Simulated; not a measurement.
Program: an electronic-structure code.

Input file:

```yaml
crystal:
  periodic: [false, false, false]
  atoms:
    - { symbol: C, position_ang: [-0.155388, -1.862294, 0.880723] }
    - { symbol: C, position_ang: [0.145847, -0.603882, 0.447594] }
    - { symbol: Al, position_ang: [1.729903, 0.190349, 1.311393] }
    - { symbol: C, position_ang: [-0.739721, 0.019954, -0.618276] }
    - { symbol: C, position_ang: [-0.376029, 1.431113, -1.06843] }
    - { symbol: "N", position_ang: [-1.736085, -0.655205, -1.083961] }
    - { symbol: H, position_ang: [0.444816, -2.375955, 1.650152] }
    - { symbol: H, position_ang: [-1.022627, -2.408409, 0.46844] }
    - { symbol: H, position_ang: [2.455907, -0.713454, 2.40821] }
    - { symbol: H, position_ang: [2.294556, 1.643961, 0.966114] }
    - { symbol: H, position_ang: [-1.079229, 1.805677, -1.837589] }
    - { symbol: H, position_ang: [-0.382796, 2.138308, -0.211445] }
    - { symbol: H, position_ang: [0.652904, 1.463825, -1.486669] }
    - { symbol: H, position_ang: [-2.245158, -0.103187, -1.797656] }
magnetization:
  spin_polarized: true
  initial_magnetization: 1
basis:
  gaussian: { orbitals: def2-SVP }
hamiltonian:
  xc: blyp
neb:
  order_check: false
  images: 5
  f_tol: 0.03
  max_iterations: 8
  final_atoms:
    - { symbol: C, position_ang: [-0.49925336, -1.51955495, 1.04636839] }
    - { symbol: C, position_ang: [0.12565951, -0.52980488, 0.34784143] }
    - { symbol: Al, position_ang: [1.96006948, -0.07748723, 0.93619957] }
    - { symbol: C, position_ang: [-0.58658931, 0.12860261, -0.80668365] }
    - { symbol: C, position_ang: [-0.68221867, 1.64723603, -0.77772956] }
    - { symbol: "N", position_ang: [-1.09901359, -0.50647856, -1.80935356] }
    - { symbol: H, position_ang: [-0.00644199, -2.05588854, 1.87538431] }
    - { symbol: H, position_ang: [-1.53834833, -1.83061349, 0.82489075] }
    - { symbol: H, position_ang: [2.5857342, -0.99734107, 2.07931984] }
    - { symbol: H, position_ang: [2.78060602, 1.13275749, 0.29871822] }
    - { symbol: H, position_ang: [-1.22893743, 2.00280174, -1.67038777] }
    - { symbol: H, position_ang: [-1.20936011, 1.99216271, 0.1374915] }
    - { symbol: H, position_ang: [0.3277314, 2.11069827, -0.76112731] }
    - { symbol: H, position_ang: [-0.94273783, -1.52628913, -1.69233216] }
  initial_path:
    images:
      - { positions_ang: [[-0.155388, -1.862294, 0.880723], [0.145847, -0.603882, 0.447594], [1.729903, 0.190349, 1.311393], [-0.739721, 0.019954, -0.618276], [-0.376029, 1.431113, -1.06843], [-1.736085, -0.655205, -1.083961], [0.444816, -2.375955, 1.650152], [-1.022627, -2.408409, 0.46844], [2.455907, -0.713454, 2.40821], [2.294556, 1.643961, 0.966114], [-1.079229, 1.805677, -1.837589], [-0.382796, 2.138308, -0.211445], [0.652904, 1.463825, -1.486669], [-2.245158, -0.103187, -1.797656]] }
      - { positions_ang: [[-0.18115214, -1.89044003, 0.89497983], [0.10395751, -0.62937381, 0.45430517], [1.70514085, 0.17851728, 1.2683207], [-0.74838928, 0.02543595, -0.58892406], [-0.41083868, 1.41957997, -1.05591747], [-1.79533285, -0.615127, -1.04542488], [0.42216317, -2.38626131, 1.64546047], [-1.05728484, -2.40866881, 0.50077243], [2.49923416, -0.68501939, 2.37025804], [2.24260195, 1.63353547, 0.89176185], [-1.13086543, 1.79895925, -1.79918819], [-0.39690144, 2.13144031, -0.18826862], [0.58876697, 1.44407329, -1.49940342], [-1.85419997, -0.04585017, -1.82013186]] }
      - { positions_ang: [[-0.20691628, -1.91858606, 0.90923665], [0.06206803, -0.65486561, 0.46101635], [1.68037871, 0.16668557, 1.22524841], [-0.75705756, 0.03091789, -0.55957213], [-0.44564835, 1.40804694, -1.04340494], [-1.8545807, -0.57504899, -1.00688877], [0.39951034, -2.39656762, 1.64076893], [-1.09194269, -2.40892861, 0.53310487], [2.54256131, -0.65658477, 2.33230609], [2.19064791, 1.62310995, 0.8174097], [-1.18250186, 1.79224149, -1.76078739], [-0.41100688, 2.12457261, -0.16509224], [0.52462994, 1.42432157, -1.51213784], [-1.46324193, 0.01148666, -1.84260771]] }
      - { positions_ang: [[-0.23268042, -1.94673209, 0.92349348], [0.02017854, -0.68035742, 0.46772752], [1.65561656, 0.15485385, 1.18217611], [-0.76572583, 0.03639984, -0.53022019], [-0.48045803, 1.3965139, -1.0308924], [-1.91382855, -0.53497099, -0.96835265], [0.37685751, -2.40687393, 1.6360774], [-1.12660053, -2.40918842, 0.5654373], [2.58588847, -0.62815016, 2.29435413], [2.13869386, 1.61268442, 0.74305756], [-1.23413828, 1.78552374, -1.72238658], [-0.42511232, 2.11770492, -0.14191586], [0.46049291, 1.40456986, -1.52487225], [-1.0722839, 0.06882349, -1.86508357]] }
      - { positions_ang: [[-0.32153807, -1.80433971, 0.96445178], [0.05533886, -0.63017324, 0.42776549], [1.75710087, 0.07740682, 1.10018393], [-0.70601366, 0.06713409, -0.62237468], [-0.54771158, 1.48008795, -0.94650479], [-1.64222356, -0.52547351, -1.24868628], [0.24909101, -2.2898788, 1.71584637], [-1.2638498, -2.21633011, 0.65192178], [2.58583705, -0.7512138, 2.22267604], [2.35266458, 1.45270878, 0.59494444], [-1.23240467, 1.85794974, -1.70505364], [-0.68652825, 2.07585751, -0.04878007], [0.41623908, 1.639946, -1.27029061], [-1.02910187, -0.46288072, -1.80749977]] }
      - { positions_ang: [[-0.41039571, -1.66194733, 1.00541009], [0.09049919, -0.57998906, 0.38780346], [1.85858517, -4.02e-05, 1.01819175], [-0.64630148, 0.09786835, -0.71452916], [-0.61496513, 1.56366199, -0.86211718], [-1.37061858, -0.51597603, -1.52901992], [0.12132451, -2.17288367, 1.79561534], [-1.40109907, -2.0234718, 0.73840627], [2.58578563, -0.87427743, 2.15099794], [2.5666353, 1.29273313, 0.44683133], [-1.23067105, 1.93037574, -1.68772071], [-0.94794418, 2.03401011, 0.04435572], [0.37198524, 1.87532213, -1.01570896], [-0.98591985, -0.99458492, -1.74991596]] }
      - { positions_ang: [[-0.49925336, -1.51955495, 1.04636839], [0.12565951, -0.52980488, 0.34784143], [1.96006948, -0.07748723, 0.93619957], [-0.58658931, 0.12860261, -0.80668365], [-0.68221867, 1.64723603, -0.77772956], [-1.09901359, -0.50647856, -1.80935356], [-0.00644199, -2.05588854, 1.87538431], [-1.53834833, -1.83061349, 0.82489075], [2.5857342, -0.99734107, 2.07931984], [2.78060602, 1.13275749, 0.29871822], [-1.22893743, 2.00280174, -1.67038777], [-1.20936011, 1.99216271, 0.1374915], [0.3277314, 2.11069827, -0.76112731], [-0.94273783, -1.52628913, -1.69233216]] }
```

Command:

```bash
$ dft run input.yaml --threads 2 --pin off --max-ram 3072MiB --backend cpu --events-out ev --progress --plain --runs-dir out
```

What does the program answer?

The program refused the input.

```
Error: a molecule whose nuclei and cores have a total charge of 52 cannot have a net charge of 0 together with 1 unpaired electrons
```

Cost: the BLYP/def2-SVP path search behind this (14 atoms in its input) lasted 0.04 s of wall time on 2 threads of Intel Xeon Platinum 8488C (Sapphire Rapids). The host was shared, so the time is rough. The program was a development build.
